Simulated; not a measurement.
```yaml
crystal:
  periodic: [false, false, false]
  atoms:
    - {symbol: W, position_ang: [-0.041648, 0.021752, -0.721068]}
    - {symbol: C, position_ang: [1.328858, -0.360439, 1.168099]}
    - {symbol: Cl, position_ang: [3.008119, -0.793658, 1.208548]}
    - {symbol: C, position_ang: [0.349618, -1.392548, 1.169280]}
    - {symbol: C, position_ang: [-1.025182, -1.017543, 1.137820]}
    - {symbol: C, position_ang: [-1.418962, 0.347011, 1.204815]}
    - {symbol: C, position_ang: [-0.413991, 1.353222, 1.173797]}
    - {symbol: C, position_ang: [0.970050, 1.016402, 1.205560]}
    - {symbol: H, position_ang: [0.655962, -2.439022, 1.160130]}
    - {symbol: H, position_ang: [-1.786674, -1.800429, 1.101710]}
    - {symbol: H, position_ang: [-2.475337, 0.619413, 1.201814]}
    - {symbol: H, position_ang: [-0.702349, 2.407197, 1.165508]}
    - {symbol: H, position_ang: [1.744123, 1.784225, 1.223142]}
    - {symbol: C, position_ang: [1.519498, -0.350161, -1.898171]}
    - {symbol: O, position_ang: [2.468163, -0.576788, -2.524108]}
    - {symbol: C, position_ang: [-0.478541, 1.563469, -1.898341]}
    - {symbol: O, position_ang: [-0.746069, 2.494622, -2.537087]}
    - {symbol: C, position_ang: [-1.143457, -1.099739, -1.938897]}
    - {symbol: O, position_ang: [-1.812181, -1.776998, -2.602570]}
basis:
  gaussian: {orbitals: def2-TZVPP, fitting: {mean_field: def2-universal-jkfit}}
total_charge: 1
magnetization: {spin_polarized: true, initial_magnetization: 1}
hamiltonian: {xc: {name: HSE06}, dispersion: d3bjatm}
scf: {omitted_lower_state_checks: [starts]}
output: {forces: true}
```

```sh
$ dft run in.yaml --threads 2 --pin off --events-out ev --progress --plain --max-ram 32768MiB --backend cuda --devices 0, --max-vram 18GiB
```

It prints (some lines left out):

```
Functional definition: HSE06
1351 factors; integrals over basis functions are off by at most 1.4e0 eV
1351 factors; integrals over basis functions are off by at most 1.8e-7 eV
mean field evaluation 1: about -29855.9864 eV, gradient 7.4e1 eV
mean field evaluation 2: about -29796.7398 eV, gradient 1.4e2 eV
mean field evaluation 4: about -29880.0317 eV, gradient 2.1e1 eV
mean field evaluation 8: about -29882.3095 eV, gradient 6.2e-1 eV
mean field evaluation 16: about -29882.3066 eV, gradient 9.5e-3 eV
mean field -29882.30661476 eV, -1098.1545131377 hartree, gradient 8.2e-6 eV, S^2 0.756889; 0 other end points of the search recorded, 0 dependent functions left out
reference -29882.30666549 eV, -1098.1545150019 hartree; 57, 56 occupied and 483, 484 virtual orbitals, 1351 factors
Total energy: -29882.92772377 eV, -1098.1773384727 hartree
Atom 0 at    -0.041648     0.021752    -0.721068 Å, force    -1.512653     0.381542     0.503576 eV/Å
Atom 1 at     1.328858    -0.360439     1.168099 Å, force     0.485935    -0.137228     0.862139 eV/Å
Atom 2 at     3.008119    -0.793658     1.208548 Å, force    -0.784376     0.203511    -0.046103 eV/Å
Atom 3 at     0.349618    -1.392548     1.169280 Å, force     0.244049     0.332189    -0.341116 eV/Å
Atom 4 at    -1.025182    -1.017543     1.137820 Å, force    -0.184318     0.132407     0.075076 eV/Å
Atom 5 at    -1.418962     0.347011     1.204815 Å, force     0.678855    -0.173633     0.258960 eV/Å
Atom 6 at    -0.413991     1.353222     1.173797 Å, force    -0.237393    -0.032622     0.071098 eV/Å
Atom 7 at     0.970050     1.016402     1.205560 Å, force     0.062414    -0.406778    -0.354216 eV/Å
Atom 8 at     0.655962    -2.439022     1.160130 Å, force    -0.108177     0.326244     0.020423 eV/Å
Atom 9 at    -1.786674    -1.800429     1.101710 Å, force     0.251790     0.254676     0.041226 eV/Å
Atom 10 at    -2.475337     0.619413     1.201814 Å, force     0.303687    -0.077825    -0.064678 eV/Å
Atom 11 at    -0.702349     2.407197     1.165508 Å, force     0.096994    -0.345604     0.032752 eV/Å
Atom 12 at     1.744123     1.784225     1.223142 Å, force    -0.252404    -0.233566     0.013493 eV/Å
Atom 13 at     1.519498    -0.350161    -1.898171 Å, force     2.675629    -0.652305    -1.693437 eV/Å
Atom 14 at     2.468163    -0.576788    -2.524108 Å, force    -2.231710     0.537059     1.330401 eV/Å
Atom 15 at    -0.478541     1.563469    -1.898341 Å, force    -0.090348     2.701573    -1.802441 eV/Å
Atom 16 at    -0.746069     2.494622    -2.537087 Å, force     0.484320    -2.168257     1.450129 eV/Å
Atom 17 at    -1.143457    -1.099739    -1.938897 Å, force    -1.308282    -2.279560    -1.860415 eV/Å
Atom 18 at    -1.812181    -1.776998    -2.602570 Å, force     1.425989     1.638178     1.503130 eV/Å
Dipole moment:    -0.447017     0.101495     1.078781 e Å
Checks for a lower state left out: starts
```

It took 21 s on 2 threads of AMD EPYC 7R13 on a shared host and a share (18 GiB) of an NVIDIA H100 80GB HBM3, peak host memory 1.3 GiB.

In the def2 sets W takes a core potential; there is no spin–orbit coupling. HSE06 is defined as in plane-wave codes, on full-range PBE exchange.

The dipole of an ion depends on the origin.
